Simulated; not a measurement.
A geometry optimisation was started from the structure below. [GeH]+, multiplicity 3.

```xyz
2

Ge     0.0455    -0.0417    -0.7939
H     -0.0455     0.0417     0.7939
```
Charge +1, spin multiplicity 3.

The numbers are results of B3LYP (VWN5)/def2-TZVP, unrestricted, not measurements.

After 5 energy evaluations the energy has fallen by 3.51 kJ/mol and the intended bonds are there. The end point (C∞v): minimum.

Final geometry:
```xyz
2

Ge     0.0485    -0.0445    -0.8468
H     -0.0485     0.0445     0.8468
```

At this level the state lies 226.9 kJ/mol above the end found at multiplicity 1. At the end point <S²> = 2.01. Bonds are judged by distance (1.2 times the sum of covalent radii, 1.32 for bridging hydrogen, 1.5 where pieces are held stiffly; atoms across a flat four-ring of two O, N, S or halogen bridges, and doubly bridged s-block atoms, are not joined).
